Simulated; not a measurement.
Total energies of AlMe2(OEt) (C4H11AlO) from the program at PBE-D4/def2-TZVP, gas phase (1 Eh = 27.2114 eV = 2625.5 kJ/mol). The reference geometry is relaxed at r2SCAN-D4/def2-SVP.

Cartesian coordinates in Å:
```
Al 0.1196 1.0601 0.3060
C -1.3411 1.8238 1.3549
H -1.1265 1.7472 2.4364
H -2.2898 1.2835 1.1942
H -1.5188 2.8904 1.1387
C 1.4262 2.1247 -0.6822
H 1.1973 3.2032 -0.6849
H 1.5027 1.7968 -1.7337
H 2.4379 2.0065 -0.2545
O 0.2850 -0.6183 0.2789
C 0.3673 -1.9987 0.1895
C -0.4667 -2.5363 -0.9622
H 1.4240 -2.3075 0.0540
H 0.0254 -2.4607 1.1382
H -0.3933 -3.6340 -1.0238
H -1.5272 -2.2679 -0.8300
H -0.1222 -2.1129 -1.9194
```

| state | geometry | energy (Eh) |
| --- | --- | --- |
| charge 0 singlet | reference | -476.41882 |
| charge 1 doublet | reference | -476.10623 |
| free Al atom (doublet) | – | -242.22759 |
| free C atom (triplet) | – | -37.79597 |
| free H atom (doublet) | – | -0.49962 |
| free O atom (triplet) | – | -75.00967 |

Problem. Work out the vertical ionisation energy to the doublet.

Solution. E(charge 1 doublet) − E(charge 0 singlet) = -476.10623 − (-476.41882) = 0.31259 Eh = 8.51 eV. For comparison, −ε of the highest occupied level is 5.76 eV at this level, 2.75 eV less.

Problem. What is the binding energy per atom against free atoms?

Solution. Atoms: 1 × (-242.22759) + 4 × (-37.79597) + 11 × (-0.49962) + 1 × (-75.00967) = -473.91696 Eh. Binding: -473.91696 − (-476.41882) = 2.50186 Eh = 68.08 eV, or 4.00 eV for each of 17 atoms (no zero-point energy, no counterpoise term).

Of two timed runs behind this (PBE-D4/def2-TZVP single point; inputs of 17 atoms), the shorter took 2.5 s of wall time and the longer 5.5 s, on 4 threads of Arm Neoverse V2. Launch command: `dft run in.yaml --threads 4 --pin off --events-out ev --progress --plain --max-ram 4787MiB`. The hosts were shared, and the program was a development build.
